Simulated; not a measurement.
Basis-set series for `CC(C)[O][Ge]([Cl])([Cl])[O]C(C)C`. The species carries charge 0 and has multiplicity 1. Geometry: relaxed with PBE0-D4/def2-TZVP. It is one conformer, not always the lowest.

```csv
functional,basis,functions,energy (Eh),HOMO (eV),LUMO (eV)
PBE0-D4,def2-TZVPP,576,-3384.25725,-8.41,-0.81
PBE0-D4,def2-QZVPP,1105,-3384.35081,-8.43,-0.90
ωB97M-V,def2-TZVPP,576,-3384.92173,-10.80,1.24
ωB97M-V,def2-QZVPP,1105,-3385.01187,-10.83,1.01
```

Give the rows for def2-SVP. (An estimate is asked.)

Computed: 
```
functional     basis  functions  energy (Eh)  HOMO (eV)  LUMO (eV)
   PBE0-D4  def2-SVP        250  -3383.24024      -8.35      -0.58
   ωB97M-V  def2-SVP        250  -3383.88989     -10.70       1.59
```

Positive LUMOs are unbound and depend on the basis. Scalar relativity is left out up to krypton.

Wall-clock times of runs on this molecule (25 atoms): PBE0-D4/def2-TZVPP single point, 2.2 s; PBE0-D4/def2-TZVP relaxation, 19 s. They ran on one NVIDIA H100 GPU, with 11 threads of AMD EPYC 7R13. The hosts were shared, and the program was a development build.
